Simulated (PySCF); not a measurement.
Several orderings of computed values.

All species are isolated and taken at one optimised geometry (atoms past krypton carry core potentials, spin–orbit coupling is left out). Electronic properties by PySCF.

The conformers computed, where there is a choice (atom-mapped SMILES and torsion angles):
- `[CH3:1][CH2:2][CH2:3][SiH:4]1[CH:5]=[CH:6][CH:7]=[CH:8]1`: C1–C2–C3–Si4 179°, C2–C3–Si4–C5 172°
- `[CH3:1][S:2][c:3]1[cH:4][cH:5][cH:6][c:7]([CH3:8])[cH:9]1`: C1–S2–C3–C4 0°
- `[BH2:1][O:2][BH:3][O:4][CH:5]([CH3:6])[CH3:7]`: B1–O2–B3–O4 -105°, O2–B3–O4–C5 3°, B3–O4–C5–C6 -150°
- `[CH3:1][CH2:2][N:3]([GeH3:4])[GeH3:5]`: C1–C2–N3–Ge4 83°
- `[CH3:1][O:2][Si@H:3]([CH3:4])[C:5]#[N:6]`: C1–O2–Si3–C4 174°

Problem. Rank by static isotropic polarisability, highest first (wB97X-D/def2-SVPD at PBE0-D3(BJ)/def2-SVP geometries).
A. `[O+]#[C-]->[Cu][SH]`
B. `CSc1cccc(C)c1`
C. `C1[SiH](CCC)C=CC=1`
D. `[CH3][Sn]([CH3])([CH3])[CH3]`
E. `BOBOC(C)C`
F. `C([N]([GeH3])[GeH3])C`

Solution. B (117.2 au), C (106.9 au), F (94.7 au), D (91.2 au), E (73.8 au), A (62.6 au).

Problem. Give the two extremes of that set as polarisability volumes in Å³.

Solution. `[O+]#[C-]->[Cu][SH]`: 9.28 Å³; `CSc1cccc(C)c1`: 17.36 Å³.

Problem. Rank by HOMO energy, lowest first (wB97X-D/def2-SVPD at PBE0-D3(BJ)/def2-SVP geometries).
A. `CC[N]([GeH3])[GeH3]`
B. `[O+]#[C-]->[Cu][SH]`
C. `[CH3][Sn]([CH3])([CH3])[CH3]`
D. `CSc1cccc(C)c1`
E. `BOBOC(C)C`
F. `C1=CC=C[SiH]1CCC`
G. `[H][Sn]([H])([H])[C](C)(C)C`
H. `C[Si@@H](OC)C#N`

Solution. H (-10.64 eV), E (-10.22 eV), C (-9.51 eV), G (-9.00 eV), F (-8.48 eV), A (-8.38 eV), B (-8.22 eV), D (-7.73 eV).

Problem. By how much do the two ends of that ranking differ?

Solution. By 2.91 eV, between `CSc1cccc(C)c1` and `CO[Si@H](C)C#N`.

Problem. Rank by lowest singlet excitation, highest first (TDDFT wB97X-D/def2-SVPD at PBE0-D3(BJ)/def2-SVP geometries).
A. `BOBOC(C)C`
B. `CO[Si@H](C)C#N`
C. `CSc1cccc(C)c1`
D. `C[C](C)(C)[SnH3]`
E. `[CH3][Sn]([CH3])([CH3])[CH3]`
F. `[O+]#[C-]->[Cu][SH]`

Solution. E (7.33 eV), B (6.95 eV), D (6.75 eV), A (5.95 eV), C (4.95 eV), F (3.37 eV).

Problem. Rank by dipole moment, highest first (wB97X-D/def2-SVPD at PBE0-D3(BJ)/def2-SVP geometries).
A. `BOBOC(C)C`
B. `[Si@@H](C)(C#N)OC`
C. `[O+]#[C-]->[Cu][SH]`
D. `CSc1cccc(C)c1`

Solution. C (4.74 D), B (3.36 D), A (1.50 D), D (1.12 D).

Problem. Give the two extremes of that set in atomic units.

Solution. `CSc1cccc(C)c1`: 0.44 au; `[O+]#[C-]->[Cu][SH]`: 1.86 au.

Problem. Rank by vertical ionisation energy, lowest first (ΔSCF wB97X-D/def2-SVPD at PBE0-D3(BJ)/def2-SVP geometries).
A. `B(OC(C)C)OB`
B. `CC[N]([GeH3])[GeH3]`
C. `CSc1cccc(C)c1`
D. `CCC[SiH]1C=CC=C1`

Solution. C (7.82 eV), B (8.31 eV), D (8.55 eV), A (10.51 eV).

Problem. Give the two extremes of that set in kJ/mol.

Solution. `CSc1cccc(C)c1`: 755 kJ/mol; `BOBOC(C)C`: 1015 kJ/mol.

Problem. Rank by lowest triplet excitation (Tamm–Dancoff), lowest first (TDA wB97X-D/def2-SVPD at PBE0-D3(BJ)/def2-SVP geometries).
A. `[CH3][Sn]([CH3])([CH3])[CH3]`
B. `[O+]#[C-]->[Cu][SH]`
C. `C[C](C)([SnH3])C`
D. `[GeH3][N](CC)[GeH3]`
E. `CSc1cccc(C)c1`
F. `C(C)(C)OBOB`
G. `CCC[SiH]1C=CC=C1`

Solution. G (2.76 eV), B (3.29 eV), E (3.84 eV), D (5.39 eV), F (5.50 eV), C (6.01 eV), A (6.97 eV).

Time and hardware: 8 timed runs behind this (TDDFT wB97X-D/def2-SVPD; inputs of 5 to 20 atoms) took 9.2 s to 9.2 min of wall time each (median 2.1 min), on one thread of various AMD EPYC, Arm Neoverse and Intel Xeon processors (where recorded). Some hosts were shared with other jobs, which can slow a run.
